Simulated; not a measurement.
Reactions of BF2H6NSi2 (`FB(F)N([SiH3])[SiH3]`).

Program: an electronic-structure code. Geometries: PBE0-D4/def2-TZVP. ΔE: electronic, gas phase. CBS: MP2 limit from def2 TZ/QZ plus the TZ coupled-cluster correction, frozen cores. This one scheme is used for every species. DFT in def2-TZVPP. Open shells (•) are unrestricted, without spin–orbit coupling. def2 core potentials past Kr. For In, Se, Sn outer-core shells are correlated without core-valence functions, which leaves a few kJ/mol of doubt a bond. Scalar relativity is left out up to krypton. Each species was taken in one conformer, which may not be the lowest. Close contacts that the SMILES don't draw, and that count in the energies: Al···F 1.96 Å in `F[CH](F)[AlH2]`; Al···F 1.99 Å in `F[CH](F)[AlH][SiH3]`.

```csv
reaction,CCSD(T)/CBS(def2) (kcal/mol)
`FB(F)N([SiH3])[SiH3]` + `F[CH](F)[AlH2]` → `F[CH](F)[AlH][SiH3]` + `FB(F)N[SiH3]`,?
`FB(F)N([SiH3])[SiH3]` + `C[CH2][SnH3]` → `FBN([SiH3])[SiH3]` + `FC[CH2][SnH3]`,50.1
`FB(F)N([SiH3])[SiH3]` + CH₃SH → `CSB(F)F` + `[SiH3]N[SiH3]`,?
`FB(F)N([SiH3])[SiH3]` + `CNBF` → `CNB(F)[SiH3]` + `FB(F)N[SiH3]`,16.2
`FB(F)N([SiH3])[SiH3]` + `FBN[SiH3]` → `FBN([SiH3])[SiH3]` + `FB(F)N[SiH3]`,-0.5
`FB(F)N([SiH3])[SiH3]` → `FB(F)N[SiH3]` + `[SiH2]`,67.0
`FB(F)N([SiH3])[SiH3]` → `F[B]F`• + `[SiH3][N][SiH3]`•,142.7
`FB(F)N([SiH3])[SiH3]` + `C[SeH]` → `C[Se]B(F)F` + `[SiH3]N[SiH3]`,10.8
`FB(F)N([SiH3])[SiH3]` + `C[BH][AlH2]` → `F[B](F)[AlH2]` + `CBN([SiH3])[SiH3]`,?
`FB(F)N([SiH3])[SiH3]` + `N[SiH2][InH2]` → `N[SiH2]B(F)F` + `[SiH3][N]([SiH3])[InH2]`,23.5
```

Question: Fill in the missing values. (An estimate is asked.)

Answer: the program gave: `FB(F)N([SiH3])[SiH3]` + `F[CH](F)[AlH2]` → `F[CH](F)[AlH][SiH3]` + `FB(F)N[SiH3]`: +9.2 kcal/mol; `FB(F)N([SiH3])[SiH3]` + CH₃SH → `CSB(F)F` + `[SiH3]N[SiH3]`: +9.3 kcal/mol; `FB(F)N([SiH3])[SiH3]` + `C[BH][AlH2]` → `F[B](F)[AlH2]` + `CBN([SiH3])[SiH3]`: -5.5 kcal/mol.

Largest T1 diagnostic: 0.018, for `[SiH3][N][SiH3]`•.

Wall times of runs on species here (3 to 15 atoms): PBE0-D4/def2-TZVPP single point (24 runs), 0.25 to 9.5 s each on 2 to 4 threads, plus one NVIDIA H100 GPU for one of the runs; PBE0-D4/def2-TZVP vibrational analysis (22 runs), 0.9 s to 3.5 min each on 2 to 4 threads, plus one NVIDIA H100 GPU for 2 of the runs. They ran on various AMD EPYC, Arm Neoverse and Intel Xeon processors (where recorded). Some hosts and some GPUs were shared with other jobs. The program was a development build.
